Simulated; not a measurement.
Results of a calculation; reference values are marked as such.
Sn+, configuration [Kr] 4d9.75 5s2 5p1.25 (fractional occupations, a model configuration).

Level of theory: scalar-relativistic Kohn-Sham, LDA (Slater exchange, VWN5 correlation), spin-polarised, spherical densities, finite nucleus; open shells are filled with parallel spins first (spin-orbit coupling, left out, can overturn this in heavy ions); Fermi nuclear charge, rms radius 4.6519 fm (a radial shooting solver on a logarithmic mesh with Libxc functionals).

Energy parts (hartree):
| part | energy |
|---|---|
| total | -6171.25665 |
| kinetic | 6441.24409 |
| electron-nucleus | -14910.88621 |
| Hartree | 2457.48085 |
| exchange-correlation | -159.09537 |

Orbitals (lengths in bohr, moments of r in powers of bohr; <r^-3> diverges for s and p1/2; r(90%) holds 90 % of the orbital's charge):
\begin{tabular}{lrrrrrr}
orbital & occ. & eigenvalue (hartree) & <r> & r(90%) & <1/r> & <r^-3> \\ \hline
1s up & 1 & -1065.304 & 0.02908 & 0.0522 & 53.03 & - \\
1s down & 1 & -1065.303 & 0.02908 & 0.0522 & 53.03 & - \\
2s up & 1 & -161.1764 & 0.1256 & 0.194 & 12.10 & - \\
2s down & 1 & -161.1736 & 0.1256 & 0.194 & 12.10 & - \\
2p up & 3 & -144.8220 & 0.1096 & 0.178 & 11.64 & 4691 \\
2p down & 3 & -144.8194 & 0.1096 & 0.178 & 11.64 & 4691 \\
3s up & 1 & -31.38202 & 0.3399 & 0.500 & 4.295 & - \\
3s down & 1 & -31.37948 & 0.3399 & 0.500 & 4.295 & - \\
3p up & 3 & -26.03633 & 0.3381 & 0.508 & 4.091 & 868.4 \\
3p down & 3 & -26.03358 & 0.3381 & 0.508 & 4.092 & 868.4 \\
3d up & 5 & -17.77973 & 0.3148 & 0.496 & 3.864 & 119.6 \\
3d down & 5 & -17.77651 & 0.3148 & 0.496 & 3.864 & 119.6 \\
4s up & 1 & -5.27748 & 0.8175 & 1.18 & 1.701 & - \\
4s down & 1 & -5.26779 & 0.8174 & 1.18 & 1.702 & - \\
4p up & 3 & -3.65507 & 0.8843 & 1.30 & 1.545 & 158.8 \\
4p down & 3 & -3.64504 & 0.8839 & 1.30 & 1.545 & 158.9 \\
4d up & 5 & -1.30795 & 1.092 & 1.70 & 1.225 & 14.85 \\
4d down & 4.75 & -1.29555 & 1.088 & 1.69 & 1.228 & 14.92 \\
4f up & 0 & -0.03512 & 14.04 & 21.6 & 0.08578 & 0.001515 \\
4f down & 0 & -0.03427 & 14.83 & 22.5 & 0.07981 & 0.001090 \\
5s up & 1 & -0.70205 & 2.271 & 3.33 & 0.5677 & - \\
5s down & 1 & -0.67119 & 2.266 & 3.33 & 0.5706 & - \\
5p up & 1.25 & -0.41458 & 2.817 & 4.18 & 0.4515 & 12.94 \\
5p down & 0 & -0.38279 & 2.844 & 4.26 & 0.4490 & 12.87 \\
6s up & 0 & -0.16290 & 5.705 & 8.23 & 0.2255 & - \\
6s down & 0 & -0.15316 & 5.917 & 8.54 & 0.2158 & - \\
\end{tabular}

The highest occupied level is 5p up at -11.281 eV. The spin density at the nucleus is -1.0648 e/bohr^3 (1s -0.1082, 2s -0.0905, 3s -0.0163, 4s -0.0851, 5s -0.7648). Summed over all electrons, <r^2> = 45.95 bohr^2, which gives a Langevin (diamagnetic) susceptibility term of -36.4 x 10^-6 cm^3/mol.

Run time: the calculation behind this took 0.29 s (wall time) on one thread (processor not recorded).
